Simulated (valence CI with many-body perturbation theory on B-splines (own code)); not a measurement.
Level structure of Sg XCII

Level of theory: configuration interaction combined with many-body perturbation theory (CI+MBPT): five valence electrons over a frozen Dirac-Fock core [Ne], a basis of 11 s, 11 p, 10 d, 8 f, 5 g, 2 h functions for each j, with the one-electron correlation potential Σ1, the two-electron term Σ2, the three-electron term Σ3, Breit, model QED; selected CI, second order for the rest, scaled by the run's own slope (own B-spline code, finite nucleus).

The last digits are not significant, and no measured levels were compared; by estimate large intervals hold to a few tenths of a per cent, small ones and those within an open d or f shell to about a per cent. Among the levels kept, up to 3800 cm⁻¹ of a level comes from second order outside the variational space, and about a tenth of that is noise between levels of different J, which matters for small intervals.

Levels 91 to 135 of 178, with energies above the lowest level, (3s^2 3p1/2^2 3p3/2) J=3/2. "Leading %" is the weight of the configuration and term that name the level; weights of strongly mixed levels are sums over their largest components and can fall short. In the jj column 3d3/2^4 stands for four electrons in 3d with j = 3/2. Lifetimes count E1, E2, E3, M1 and M2 decay at the calculated energies, and are blank where another channel may lead or the interval is too uncertain; long ones can be off by a factor of two.

| No. | Configuration | Term | J | E (Ry) | Leading % | g | Lifetime | Leading jj |
| --- | --- | --- | --- | --- | --- | --- | --- | --- |
| 91 | 3s 3p3 3d | 4D° | 5/2 | 372.41 | 23 | 1.229 | 12.6 fs | 3s 3p1/2 3p3/2^2 3d3/2 (94 %) |
| 92 | 3s 3p3 3d | 4F° | 3/2 | 373.56 | 37 | 0.805 | 9.62 fs | 3s 3p1/2 3p3/2^2 3d3/2 (92 %) |
| 93 | 3s 3p3 3d | 2G° | 7/2 | 373.86 | 53 | 1.059 | 8.28 fs | 3s 3p1/2 3p3/2^2 3d3/2 (97 %) |
| 94 | 3s 3p3 3d | 2F° | 5/2 | 374.02 | 29 | 1.048 | 9.25 fs | 3s 3p1/2 3p3/2^2 3d3/2 (99 %) |
| 95 | 3s 3p3 3d | 4P° | 3/2 | 374.12 | 27 | 1.376 | 7.15 fs | 3s 3p1/2 3p3/2^2 3d3/2 (84 %) |
| 96 | 3s 3p3 3d | 2F° | 5/2 | 374.26 | 33 | 1.005 | 9.10 fs | 3s 3p1/2 3p3/2^2 3d3/2 (92 %) |
| 97 | 3s 3p3 3d | 2D° | 5/2 | 375.99 | 12 | 1.002 | 7.80 fs | 3s 3p1/2 3p3/2^2 3d3/2 (66 %) |
| 98 | 3s 3p3 3d | 2P° | 3/2 | 376.55 | 14 | 1.190 | 9.07 fs | 3s 3p1/2 3p3/2^2 3d3/2 (69 %) |
| 99 | 3s 3p3 3d | 4D° | 1/2 | 377.01 | 49 | 0.353 | 7.00 fs | 3s 3p1/2 3p3/2^2 3d3/2 (89 %) |
| 100 | 3p5 | 2P° | 3/2 | 377.15 | 19 | 1.037 | 5.29 fs | 3s^2 3p3/2 3d3/2^2 (41 %) |
| 101 | 3s 3p3 3d | 2P° | 1/2 | 377.55 | 35 | 1.147 | 4.74 fs | 3s 3p1/2 3p3/2^2 3d3/2 (85 %) |
| 102 | 3s2 3p2 3d | 2F | 7/2 | 377.78 | 50 | 1.225 | 4.29 ps | 3s^2 3p3/2^2 3d5/2 (99 %) |
| 103 | 3s2 3p2 3d | 4F | 9/2 | 377.90 | 65 | 1.229 | 4.66 ps | 3s^2 3p3/2^2 3d5/2 (99 %) |
| 104 | 3s2 3p2 3d | 2P | 1/2 | 379.26 | 64 | 1.047 | 701 fs | 3s^2 3p3/2^2 3d5/2 (99 %) |
| 105 | 3s2 3p 3d2 | 2G° | 7/2 | 379.61 | 29 | 1.008 | 5.47 fs | 3s^2 3p3/2 3d3/2^2 (80 %) |
| 106 | 3s2 3p 3d2 | 4F° | 5/2 | 381.18 | 16 | 0.995 | 3.90 fs | 3s^2 3p3/2 3d3/2^2 (50 %) |
| 107 | 3s2 3p2 3d | 2D | 5/2 | 381.44 | 73 | 1.184 | 4.94 ps | 3s^2 3p3/2^2 3d5/2 (99 %) |
| 108 | 3s2 3p 3d2 | 4D° | 1/2 | 381.45 | 35 | 0.528 | 3.97 fs | 3s^2 3p3/2 3d3/2^2 (51 %) |
| 109 | 3s2 3p 3d2 | 4D° | 3/2 | 382.02 | 11 | 1.080 | 4.22 fs | 3s^2 3p3/2 3d3/2^2 (55 %) |
| 110 | 3s2 3p2 3d | 2P | 3/2 | 382.49 | 46 | 1.188 | 220 fs | 3s^2 3p3/2^2 3d5/2 (98 %) |
| 111 | 3s2 3p2 3d | 2D | 5/2 | 383.03 | 51 | 1.189 | 184 fs | 3s^2 3p3/2^2 3d5/2 (98 %) |
| 112 | 3s2 3p 3d2 | 2P° | 3/2 | 383.91 | 18 | 1.237 | 3.30 fs | 3s^2 3p3/2 3d3/2^2 (51 %) |
| 113 | 3s 3p2 3d2 | 6F | 3/2 | 392.50 | 17 | 0.888 | 149 fs | 3s 3p1/2 3p3/2 3d3/2^2 (79 %) |
| 114 | 3s 3p2 3d2 | 6F | 1/2 | 393.57 | 48 | -0.063 | 67.2 fs | 3s 3p1/2 3p3/2 3d3/2^2 (94 %) |
| 115 | 3s 3p2 3d2 | 6G | 5/2 | 393.95 | 23 | 0.988 | 82.5 fs | 3s 3p1/2 3p3/2 3d3/2^2 (91 %) |
| 116 | 3s2 3p2 4s | 4P | 1/2 | 394.82 | 45 | 1.983 | 2.93 fs | 3s^2 3p1/2^2 4s (100 %) |
| 117 | 3s 3p2 3d2 | 4G | 7/2 | 395.39 | 23 | 1.015 | 32.9 fs | 3s 3p1/2 3p3/2 3d3/2^2 (98 %) |
| 118 | 3p4 3d | 4D | 3/2 | 396.55 | 14 | 1.085 | 20.7 fs | 3s 3p1/2 3p3/2 3d3/2^2 (54 %) |
| 119 | 3s 3p2 3d2 | 2G | 9/2 | 396.90 | 27 | 1.077 | 54.0 fs | 3s 3p1/2 3p3/2 3d3/2^2 (99 %) |
| 120 | 3p4 3d | 2F | 7/2 | 397.06 | 22 | 1.063 | 17.5 fs | 3p1/2^2 3p3/2^2 3d3/2 (63 %) |
| 121 | 3p4 3d | 4P | 1/2 | 397.34 | 34 | 1.633 | 21.7 fs | 3p1/2^2 3p3/2^2 3d3/2 (64 %) |
| 122 | 3s 3p3 3d | 6D° | 9/2 | 397.40 | 45 | 1.345 | 60.3 fs | 3s 3p1/2 3p3/2^2 3d5/2 (96 %) |
| 123 | 3s 3p3 3d | 4D° | 7/2 | 397.87 | 45 | 1.358 | 51.6 fs | 3s 3p1/2 3p3/2^2 3d5/2 (95 %) |
| 124 | 3p4 3d | 4D | 5/2 | 397.97 | 22 | 1.058 | 11.6 fs | 3p1/2^2 3p3/2^2 3d3/2 (69 %) |
| 125 | 3s 3p2 3d2 | 4F | 3/2 | 398.59 | 22 | 0.850 | 19.1 fs | 3s 3p1/2 3p3/2 3d3/2^2 (65 %) |
| 126 | 3s 3p2 3d2 | 4G | 5/2 | 400.03 | 26 | 0.920 | 8.00 fs | 3s 3p1/2 3p3/2 3d3/2^2 (93 %) |
| 127 | 3s 3p2 3d2 | 4P | 3/2 | 400.03 | 15 | 1.192 | 10.5 fs | 3s 3p1/2 3p3/2 3d3/2^2 (82 %) |
| 128 | 3s 3p3 3d | 4G° | 11/2 | 400.16 | 97 | 1.239 | 78.4 fs | 3s 3p1/2 3p3/2^2 3d5/2 (97 %) |
| 129 | 3s 3p3 3d | 4F° | 9/2 | 400.37 | 60 | 1.234 | 63.0 fs | 3s 3p1/2 3p3/2^2 3d5/2 (96 %) |
| 130 | 3s 3p3 3d | 4D° | 1/2 | 400.47 | 40 | 0.957 | 48.1 fs | 3s 3p1/2 3p3/2^2 3d5/2 (89 %) |
| 131 | 3s 3p2 3d2 | 2G | 7/2 | 400.59 | 26 | 0.947 | 8.62 fs | 3s 3p1/2 3p3/2 3d3/2^2 (95 %) |
| 132 | 3s 3p2 3d2 | 4D | 5/2 | 401.09 | 18 | 1.160 | 8.83 fs | 3s 3p1/2 3p3/2 3d3/2^2 (98 %) |
| 133 | 3p4 3d | 2D | 3/2 | 401.21 | 20 | 1.076 | 9.09 fs | 3s 3p1/2 3p3/2 3d3/2^2 (64 %) |
| 134 | 3s 3p2 3d2 | 4D | 3/2 | 401.40 | 12 | 1.216 | 6.97 fs | 3s 3p1/2 3p3/2 3d3/2^2 (78 %) |
| 135 | 3s 3p3 3d | 4D° | 5/2 | 401.94 | 34 | 1.338 | 47.8 fs | 3s 3p1/2 3p3/2^2 3d5/2 (91 %) |

Where two levels of one J and parity lie close, their mixing, g and order are uncertain.

Timing: the run behind this took 2.5 min of wall time on one thread of Arm Neoverse V2. The host was shared with other jobs.
